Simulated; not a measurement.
The numbers below are computed, except where a source is named.
Species: Si IV. Configuration: [Ne] 3s1.

Level of theory: scalar-relativistic Kohn-Sham, SCAN, spin-unpolarised, spherical densities, finite nucleus; meta-GGA in the generalised Kohn-Sham scheme; Fermi nuclear charge, rms radius 3.1224 fm (a radial shooting solver on a logarithmic mesh with Libxc functionals).

Energy parts (eV):
| part | energy |
|---|---|
| total | -7833.317 |
| kinetic | 7854.809 |
| electron-nucleus | -18302.107 |
| Hartree | 3157.363 |
| exchange-correlation | -543.382 |

Orbitals (lengths in bohr, moments of r in powers of bohr):
| orbital | occ. | eigenvalue (eV) | <1/r> |
|---|---|---|---|
| 1s | 2 | -1834.943 | 13.64 |
| 2s | 2 | -180.0317 | 2.599 |
| 2p | 6 | -134.2146 | 2.474 |
| 3s | 1 | -39.3465 | 0.7265 |

The highest occupied level is 3s at -39.346 eV. The density falls to 0.001 e/bohr^3 at r = 3.05 bohr. Summed over all electrons, <r^2> = 6.900 bohr^2, which gives a Langevin (diamagnetic) susceptibility term of -5.46 x 10^-6 cm^3/mol.

The calculation behind this took 0.13 s of wall time on one thread (processor not recorded).
